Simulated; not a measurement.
Exchange energies: the exact (Fock) value of the Kohn-Sham orbitals and density-functional approximations, as 100 (|E| - |E exact|)/|E exact|, negative where the magnitude is too small. Species: K [Ar] 4s1; Pa23+ [Xe] 4f14. Method: non-relativistic Kohn-Sham, PBE, spin-polarised, spherical densities, point nucleus; computed with a radial shooting solver on a logarithmic mesh with Libxc functionals. Every spin shell is full or empty, so the densities are truly spherical. Functionals are evaluated on that one density, not self-consistently.

functional              K     Pa23+
exact (hartree)  -32.6482  -403.385
LDA                 -7.49     -3.76
B88                 -0.02     +0.04
PBEsol              -3.33     -1.79
revPBE              -0.17     -0.27
PW91                -0.11     +0.01
WC                  -1.48     -0.64
B86b                +0.07     -0.03
G96                 +0.09     +0.45
EV93                +0.92     -0.50
APBE                +0.56     +0.21
revTPSS             -0.54     -0.93
r2SCAN              +0.01     -0.22
MS2                 +0.02     -0.70
TASK                -2.99     -1.75

Time and hardware: of two timed runs behind this, the shorter needed 0.15 s of wall time and the longer 0.24 s, on one thread (processor not recorded).
